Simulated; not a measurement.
Values are calculated unless marked as measured or tabulated.
Fe VII, configuration [Ne] 3s2 3p4 3d2 4s2 (not the ground configuration).

Code: a radial shooting solver on a logarithmic mesh with Libxc functionals. Model: Dirac Kohn-Sham, PBEsol, spin-unpolarised, spherical densities, finite nucleus; open shells fill j = l - 1/2 first; Fermi nuclear charge, rms radius 3.7377 fm.

Energy parts (eV):
total: -34110.551
kinetic: 34599.497
electron-nucleus: -78976.317
Hartree: 11615.381
exchange-correlation: -1349.112

Orbitals (lengths in bohr, moments of r in powers of bohr; r(90%) holds 90 % of the orbital's charge):
1s1/2: occ. 2; eigenvalue (eV) -7140.541; <1/r> 25.96; r(90%) 0.104
2s1/2: occ. 2; eigenvalue (eV) -967.3165; <1/r> 5.587; r(90%) 0.413
2p1/2: occ. 2; eigenvalue (eV) -855.3413; <1/r> 5.533; r(90%) 0.382
2p3/2: occ. 4; eigenvalue (eV) -842.8320; <1/r> 5.435; r(90%) 0.386
3s1/2: occ. 2; eigenvalue (eV) -221.8800; <1/r> 1.893; r(90%) 1.11
3p1/2: occ. 2; eigenvalue (eV) -187.8098; <1/r> 1.802; r(90%) 1.15
3p3/2: occ. 2; eigenvalue (eV) -185.8664; <1/r> 1.781; r(90%) 1.16
3d3/2: occ. 2; eigenvalue (eV) -131.1745; <1/r> 1.594; r(90%) 1.22
3d5/2: occ. 0; eigenvalue (eV) -130.8910; <1/r> 1.590; r(90%) 1.22
4s1/2: occ. 2; eigenvalue (eV) -80.0693; <1/r> 0.7947; r(90%) 2.46

The highest occupied level is 4s1/2 at -80.069 eV. The configuration is held as typed, so some empty levels lie below it. Summed over all electrons, <r^2> = 12.74 bohr^2, which gives a Langevin (diamagnetic) susceptibility term of -10.1 x 10^-6 cm^3/mol. The density falls to 0.001 e/bohr^3 at r = 3.04 bohr.

Run time: the run behind this took 0.09 s of wall time on one thread (processor not recorded).
